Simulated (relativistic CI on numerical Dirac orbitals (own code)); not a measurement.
# Sensitivity of the levels of Og100+ to α and to the nuclear radius

Computed by Dirac-Coulomb-Breit CI, separate exchange-only KLI orbitals for each configuration, derivatives by finite differences, unscaled Slater integrals, QED left out (own radial code, finite nucleus).

Configurations in the expansion (outside the closed core [Ne]): 3s²3p⁶, 3s²3p⁵3d, 3s²3p⁴3d², 3s3p⁶3d, 3p⁶3d², 3s3p⁵3d², 3s²3p⁴3d4s, 3s²3p⁵4s. Levels of other configurations are missing.

With x = (α/α₀)² − 1 an excitation energy changes as ω = ω₀ + qx; K = 2q/ω₀ is the relative enhancement. Terms are leading LS components, so labels can repeat. The field-shift factor is F = δν/δ⟨r²⟩ for the transition from the lowest level.

Lowest level 3s²3p⁶ ¹S0.

```csv
Level,ω₀ (cm⁻¹),q (cm⁻¹),F (GHz/fm²)
3s²3p⁵3d ³P°0,3694602,487500,1750
3s²3p⁵3d ³P°1,3879234,483500,1780
3s²3p⁵3d ³F°3,3881133,437700,1790
3s²3p⁵3d ³D°2,3958746,471100,1780
3s²3p⁴3d² ⁵D0,7536888,1.022e+06,3680
3s²3p⁴3d² ³F3,7671989,975000,3690
3s²3p⁴3d² ⁵D1,7676990,1.016e+06,3670
3s²3p⁴3d² ³G4,7723621,940400,3700
3s²3p⁴3d² ³F2,7730238,999000,3670
3s²3p⁴3d² ³F2,7940131,1.024e+06,3650
3s²3p⁴3d² ³P2,8164534,1.049e+06,3710
3s²3p⁴3d² ³P0,8468973,1.103e+06,3690
3s²3p⁵3d ³F°4,9171670,6.139e+06,4190
3s²3p⁵3d ¹D°2,9263192,6.175e+06,4130
3s²3p⁵3d ³D°3,9419661,6.179e+06,4170
3s²3p⁵3d ¹P°1,9849791,6.227e+06,4190
3s²3p⁴3d² ⁵F4,12909109,6.649e+06,6060
3s²3p⁴3d² ⁵G5,12943505,6.616e+06,6060
3s²3p⁴3d² ³F3,13024782,6.664e+06,6040
3s²3p⁴3d² ³P2,13043103,6.694e+06,6040
3s²3p⁴3d² ⁵D4,13094504,6.638e+06,6070
3s²3p⁴3d² ³G5,13125006,6.61e+06,6070
3s²3p⁴3d² ⁵P3,13131195,6.697e+06,6070
```

At this charge energies of transitions that change n are usually good to better than 1 %, and those within a shell (Δn = 0) to a few per cent.

Question: Which transition from the lowest level has the largest |K|?

Answer: 3s²3p⁵3d ³F°4 at 9171670 cm⁻¹, K = 1.34.
